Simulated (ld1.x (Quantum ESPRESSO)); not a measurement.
**Plane-wave convergence, TM potential for einsteinium**

ld1.x (Quantum ESPRESSO) 7.5 input, shortened:

```
&input
   title='Es', zed=99., rel=1, dft='PBE', iswitch=3,
   config='[Rn] 5f10 6d1 7s0 7p0'
 /
 &inputp
   pseudotype=2, tm=.true., lloc=0,
   nlcc=.true., new_core_ps=.true., rcore=1.00
 /
3
6P  2  1   6.00   0.00  2.35  2.35  0.0
6D  3  2   1.00   0.00  2.95  2.95  0.0
6S  1  0   2.00   0.00  1.55  1.55  0.0
 &test
   configts(1)='6s2 6p6 6d1 7s0 7p0'
 /
```

The pseudo-atom Hamiltonian at the reference potential is diagonalised in spherical Bessel functions j_l(qr) that vanish at 20 bohr, with q² up to the cutoff. All-electron valence levels (Ry): 6p -3.0881, 7p -0.7924, 6d -1.0715, 6s -5.6326, 7s -1.2197.

Q: How do the lowest levels (Ry) of each channel move with the cutoff, and are there ghosts?

A:

```csv
cutoff (Ry),p #1,p #2,d #1,s #1,s #2,f #1,f #2,Σ f·Δε (mRy)
8,-3.0283,-0.7810,-1.0397,-4.9020,-1.1272,-0.3406,-0.1872,1852.4
15,-3.0830,-0.7996,-1.0710,-5.3003,-1.1731,-0.3493,-0.1931,696.3
25,-3.0878,-0.8003,-1.0715,-5.5758,-1.2289,-0.3522,-0.1952,115.8
40,-3.0881,-0.8008,-1.0715,-5.5963,-1.2358,-0.3524,-0.1953,73.0
50,-3.0881,-0.8009,-1.0715,-5.6178,-1.2380,-0.3526,-0.1955,29.7
70,-3.0881,-0.8009,-1.0715,-5.6306,-1.2406,-0.3528,-0.1956,4.2
100,-3.0881,-0.8009,-1.0715,-5.6318,-1.2408,-0.3528,-0.1956,1.8
140,-3.0881,-0.8009,-1.0715,-5.6326,-1.2409,-0.3528,-0.1956,0.2
400,-3.0881,-0.8009,-1.0715,-5.6327,-1.2409,-0.3528,-0.1956,0.0
```

Result: no extra level below or beside the all-electron valence levels (p, d, s, f tested); 10 mRy is reached at 60 Ry and 1 mRy at 110 Ry.

Its largest configuration-test error is +481 meV.

Run time: the run behind this took 2 s on one thread (processor not recorded).
